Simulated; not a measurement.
Results of a calculation; reference values are marked as such.
The sulfur ion S4+, 12 electrons, occupied as [Ne] 3s1 3p1 (not the ground configuration). Code: a radial shooting solver on a logarithmic mesh with Libxc functionals. Model: Dirac Kohn-Sham, LDA (Slater exchange, Perdew-Wang correlation), spin-unpolarised, spherical densities, finite nucleus; open shells fill j = l - 1/2 first; Fermi nuclear charge, rms radius 3.2611 fm.

Unscreened Slater integrals over Kohn-Sham orbitals (cm^-1). Large and small components are both included. Empty in this configuration: 3p3/2.

\begin{tabular}{lr}
integral & value \\ \hline
F0(3p1/2,3p1/2) & 126320 \\
F0(3p1/2,3s1/2) & 130380 \\
G1(3p1/2,3s1/2) & 87462 \\
F0(3p1/2,2p3/2) & 170220 \\
G2(3p1/2,2p3/2) & 14098 \\
F0(3p1/2,2p1/2) & 170330 \\
G0(3p1/2,2p1/2) & 14057 \\
F0(3p1/2,3p3/2) & 126140 \\
G2(3p1/2,3p3/2) & 64580 \\
F0(3s1/2,3s1/2) & 134970 \\
F0(3s1/2,2p3/2) & 178180 \\
G1(3s1/2,2p3/2) & 15150 \\
F0(3s1/2,2p1/2) & 178280 \\
G1(3s1/2,2p1/2) & 15146 \\
F0(3s1/2,3p3/2) & 130190 \\
G1(3s1/2,3p3/2) & 87303 \\
F0(2p3/2,2p3/2) & 456860 \\
F2(2p3/2,2p3/2) & 211410 \\
F0(2p3/2,2p1/2) & 458050 \\
G2(2p3/2,2p1/2) & 211510 \\
F0(2p3/2,3p3/2) & 169800 \\
F2(2p3/2,3p3/2) & 33244 \\
G0(2p3/2,3p3/2) & 14006 \\
G2(2p3/2,3p3/2) & 14115 \\
F0(2p1/2,2p1/2) & 459250 \\
F0(2p1/2,3p3/2) & 169910 \\
G2(2p1/2,3p3/2) & 14099 \\
F0(3p3/2,3p3/2) & 125970 \\
F2(3p3/2,3p3/2) & 64505 \\
\end{tabular}

The calculation behind this took 0.08 s of wall time on one thread (processor not recorded).
